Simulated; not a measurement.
Values are calculated unless marked as measured or tabulated.
Valence configurations of Md I (all share [Rn]). Level of theory: Dirac Kohn-Sham, LDA (Slater exchange, Perdew-Wang correlation), spin-unpolarised, spherical densities, point nucleus; open shells fill j = l - 1/2 first (a radial shooting solver on a logarithmic mesh with Libxc functionals). Energies are relative to 5f13 7s2; eigenvalues in eV.

| valence | E (eV) | e(5f5/2) | e(5f7/2) | e(6d3/2) | e(7p1/2) | e(7s1/2) |
|---|---|---|---|---|---|---|
| 5f13 7s2 | 0.000 | -6.557 | -4.416 | - | - | -4.317 |
| 5f12 6d1 7s2 | 5.271 | -11.125 | -8.876 | -1.939 | - | -5.042 |
| 5f12 7s2 7p1 | 5.820 | -13.462 | -11.208 | - | -2.481 | -6.130 |
| 5f11 6d2 7s2 | 13.886 | -15.544 | -13.190 | -2.885 | - | -5.490 |
| 5f13 6d2 | 7.019 | -6.358 | -4.219 | -1.007 | - | - |
| 5f13 6d0.5 7s1.5 | 1.750 | -6.430 | -4.290 | -0.828 | - | -4.333 |
| 5f12 6d2 7s1 | 8.443 | -10.402 | -8.157 | -1.624 | - | -4.856 |
| 5f13 7s1 7p1 | 3.018 | -7.932 | -5.788 | - | -2.029 | -5.144 |
| 5f12.5 6d0.5 7s2 | 2.218 | -8.888 | -6.693 | -1.419 | - | -4.737 |

NIST lists [Rn] 5f13 7s2 as the ground configuration; this level of theory agrees among the configurations tried. The energies are those of spherical spin-averaged densities, not of single terms. No valid solution was reached for [Rn] 5f14 7s1.

Timing: 10 timed runs behind this (1 unconverged or failed) lasted 0.21 to 2.3 s of wall time each (median 0.24 s), on one thread (processor not recorded).
